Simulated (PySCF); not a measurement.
## Heteronuclear NMR

Structure with atom numbers: `[CH3:1][O:2][C:3](=[O:4])[C:5]([F:6])([F:7])[F:8]`. Each H is labelled by its parent atom.

Fast rotation and ring inversion assumed for equivalent nuclei, no solvent, non-relativistic, a single conformation. Geometry: PBE0-D3(BJ)/def2-TZVP; NMR shieldings at B97-2/pcSseg-2/GIAO; PySCF 2.14.0 with density-fitted response routines.

Problem. What are the ¹⁹F shifts?

Solution. 
| atoms | environment | σ (ppm) | δ (ppm) |
| --- | --- | --- | --- |
| F6/F7/F8 | fluorine of a CF3 group | 262.7 | -76.4 |

Shieldings were converted by a linear fit to measured shifts: ¹⁹F: δ = 163.32 − 0.949σ +9.6 on sp3 carbon (rms 4.2 ppm, 161 shifts, 5.7 ppm with the 8 outliers that the fit left out vs CFCl3, solution or neat liquid). A few per cent of atoms miss by over 2 rms, more outside the fitted compound classes.

On a 500 MHz spectrometer ¹⁹F resonates near 470.5 MHz, so 1 ppm is 470.5 Hz.

Problem. Where does ¹⁷O resonate?

Solution. 
```json
{"atoms": "O4", "environment": "ester carbonyl oxygen", "σ (ppm)": "-89.0", "δ (ppm)": "358.3"}
{"atoms": "O2", "environment": "ester alkoxy oxygen", "σ (ppm)": "149.5", "δ (ppm)": "132.5"}
```

Shieldings were converted by a linear fit to measured shifts: ¹⁷O: δ = 274.03 − 0.947σ (rms 12.2 ppm, 99 shifts vs liquid water, solution or neat liquid). Occasional misses reach two or three times the rms, and more in compound classes unlike the fitted ones.

On a 400 MHz spectrometer ¹⁷O resonates near 54.2 MHz, so 1 ppm is 54.2 Hz.

Timing: the B97-2/pcSseg-2 NMR shielding run behind this (11 atoms in its input) took 1.8 min of wall time on 2 threads of Intel Xeon at 2.5 GHz, with a peak memory of 2.1 GiB. The host was shared with other jobs.
